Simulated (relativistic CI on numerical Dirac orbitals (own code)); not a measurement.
Calculated at this level of theory: Dirac-Coulomb-Breit CI, separate exchange-only KLI orbitals for each configuration, model QED (radiative potential, 1s self-energy scaled to tabulated hydrogen-like ionisation energies), unscaled Slater integrals (own radial code, finite nucleus).

The strongest absorption lines from the ground level of an ion, among the configurations computed and to levels below about 787 eV (vacuum wavelength in Å, gf): 22.828 (0.055), 23.324 (0.76), 23.641 (0.037), 24.154 (0.00017), 32.038 (0.00077), 66.635 (2), 164.06 (0.26).

Question: Which ion is it?
A. Pa XXX
B. Lr XLII
C. Bk XXXVIII
D. Bk XXXVI

Answer: D. Bk XXXVI has 62 electrons and the ground level 4f14 5s2 1S_0; the strongest line goes to 4f14 5s 5p 1P°_1. The pattern of lines fixes the number of electrons, and along that sequence the line energies rise steadily with the charge (about as its square where n changes within one kind of shell, about linearly where n is kept but much faster in heavy ions where fine structure, which grows about as Z⁴, sets the gap, and irregularly where shells cross), which fixes Z. Configurations outside the model, such as inner-shell arrays, can give stronger lines. At this charge energies of transitions that change n are usually good to better than 1 %, and those within a shell (Δn = 0) to a few per cent.

LS names give the leading component of a level, which can be under half, so a name can repeat, a term be missing and a line seem to break the LS rules.

Time and hardware: the calculation behind this took 3.8 s of wall time on one thread of Intel Xeon Platinum 8488C (Sapphire Rapids). The host was shared with other jobs.
